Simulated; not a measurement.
Question: Valence configurations of At2+. Method: scalar-relativistic Kohn-Sham, PBEsol, spin-polarised, spherical densities, finite nucleus; open shells are filled with parallel spins first (spin-orbit coupling, left out, can overturn this in heavy ions); Fermi nuclear charge, rms radius 5.5391 fm; computed with a radial shooting solver on a logarithmic mesh with Libxc functionals. Order these by energy: [Xe] 4f14 5d10 6p5; [Xe] 4f13 5d10 6s1 6p5; [Hg] 6p3; [Xe] 4f14 5d9 6s2 6p4; [Xe] 4f14 5d10 6s1.5 6p3.5; [Xe] 4f14 5d10 6s1 6p4; [Xe] 4f13 5d10 6p6; [Xe] 4f13.5 5d10 6s2 6p3.5; [Xe] 4f13 5d10 6s2 6p4; [Xe] 4f12 5d10 6s2 6p5.

Answer: From the lowest, in eV above it: [Hg] 6p3 0.000; [Xe] 4f14 5d10 6s1.5 6p3.5 7.211; [Xe] 4f14 5d10 6s1 6p4 14.439; [Xe] 4f14 5d10 6p5 30.452; [Xe] 4f14 5d9 6s2 6p4 37.983; [Xe] 4f13.5 5d10 6s2 6p3.5 98.357; [Xe] 4f13 5d10 6s2 6p4 201.50; [Xe] 4f13 5d10 6s1 6p5 216.83; [Xe] 4f13 5d10 6p6 233.13; [Xe] 4f12 5d10 6s2 6p5 422.49. NIST lists [Hg] 6p3 as the ground configuration; this level of theory agrees among the configurations tried. The energies are those of spherical high-spin densities, not of single terms.

Cost: 10 timed runs behind this took 0.27 to 0.29 s of wall time each (median 0.28 s), on one thread of Arm Neoverse V2. The hosts were shared with other jobs, which can slow a run.
